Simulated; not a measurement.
Coulomb parameter of the 4f shell of the neodymium ion Nd3+ in the model configuration [Xe] 4f2 5d1, as a second difference U = [E(n + 0.25) + E(n - 0.25) - 2 E(n)] / (0.25)^2 with all orbitals relaxed. "Bare": the charge of the atom changes with n. "Screened": the 5d shell takes up the change at fixed total charge, which measures U(4f,4f) + U(5d,5d) - 2 U(4f,5d). All-electron calculation, scalar-relativistic Kohn-Sham, PBEsol, spin-unpolarised, spherical densities, point nucleus. Program: a radial shooting solver on a logarithmic mesh with Libxc functionals. Estimate both.

Answer. U(bare) = 18.835 eV, U(screened by 5d) = 5.350 eV, against the Slater integral F0(4f,4f) = 27.572 eV with frozen orbitals.

Time and hardware: 5 timed runs behind this took 0.1 to 0.11 s of wall time each (median 0.1 s), on one thread (processor not recorded).
